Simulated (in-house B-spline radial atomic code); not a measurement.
Ionising Pu+ with different functionals

Computed with a B-spline radial code for spherical atoms: scalar-relativistic (spin-free X2C) Hamiltonian, Fermi nucleus of rms radius 5.8948 fm, spin-polarised at highest spin, spherical fractional occupations for the functionals, the average over the highest-spin determinants for Hartree-Fock. The ionisation energy is the difference of two self-consistent energies, [Rn] 5f6 7s1 → [Rn] 5f6, without Breit or QED terms; ε is the level of the shell that loses the electron (its least bound occupied spin orbital). There is no spin-orbit coupling in this Hamiltonian.

Hybrids are left out here: with spherical fractional occupations of an open shell their exact exchange keeps a self-interaction that integer-occupation calculations don't have.

```tsv
method	rung	ΔSCF (eV)	-ε(7s) (eV)
Hartree-Fock	Hartree-Fock	10.73	10.80
LDA VWN5	LDA	12.26	9.57
LDA PW92	LDA	12.25	9.56
LDA exchange-only	LDA	11.62	8.97
PBE	GGA	12.03	9.32
PBEsol	GGA	12.00	9.36
BLYP	GGA	12.01	9.22
RPBE	GGA	11.91	9.20
PW91	GGA	12.08	9.38
BP86	GGA	12.11	9.50
AM05	GGA	11.95	9.34
OLYP	GGA	11.63	8.90
TPSS	meta-GGA	?	?
SCAN	meta-GGA	?	?
r2SCAN	meta-GGA	11.74	9.38
revTPSS	meta-GGA	11.67	9.15
```

(1) What does TPSS give?

(2) What does SCAN give?

(3) How do they compare with the NIST value?

Results:

(1) ΔSCF 11.70 eV, and -ε(7s) = 9.13 eV.

(2) ΔSCF 11.98 eV, and -ε(7s) = 9.54 eV.

(3) NIST lists 11.5 eV ± 0.4 (semi-empirical, ground level to ground level). Errors run from -0.77 to +0.76 eV; all lie within about twice that uncertainty, so the table can't rank the methods. Hartree-Fock also lacks correlation.

Time and hardware: 16 timed runs behind this took 0.78 to 1.5 s of wall time each (median 0.86 s), on one thread (processor not recorded).
